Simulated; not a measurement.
Relaxations of different proposals for one formula. SnI4. Multiplicity 1 throughout.

The numbers are results of B3LYP (VWN5)-D3(BJ)/def2-TZVP with def2 ECPs, restricted, not measurements.

```json
[
 {"": "A", "start": "square planar", "first stationary point": "first-order saddle (D4h; square planar; against the end: I–Sn 2.77 against 2.69 Å; sorted bond angles differing by up to 71°)", "final structure": "same bonds, tetrahedral", "point group": "Td", "ΔE (kcal/mol)": "0.0"},
 {"": "B", "start": "seesaw", "first stationary point": "minimum", "final structure": "same bonds, tetrahedral", "point group": "Td", "ΔE (kcal/mol)": "0.0"},
 {"": "C", "start": "trigonal monopyramidal", "first stationary point": "minimum", "final structure": "same bonds, tetrahedral", "point group": "Td", "ΔE (kcal/mol)": "0.0"},
 {"": "D", "start": "tetrahedral", "first stationary point": "minimum", "final structure": "same bonds, tetrahedral", "point group": "Td", "ΔE (kcal/mol)": "0.0"}
]
```

A symmetric start tends to keep its symmetry and may stop on a saddle point; such points were followed down their imaginary modes. ΔE is the electronic energy of the final structure above the lowest one found. Bonds are judged by distance (1.2 times the sum of covalent radii, 1.32 for bridging hydrogen, 1.5 where pieces are held stiffly; atoms across a flat four-ring of two O, N, S or halogen bridges, and doubly bridged s-block atoms, are not joined). These are local relaxations, not a global search.
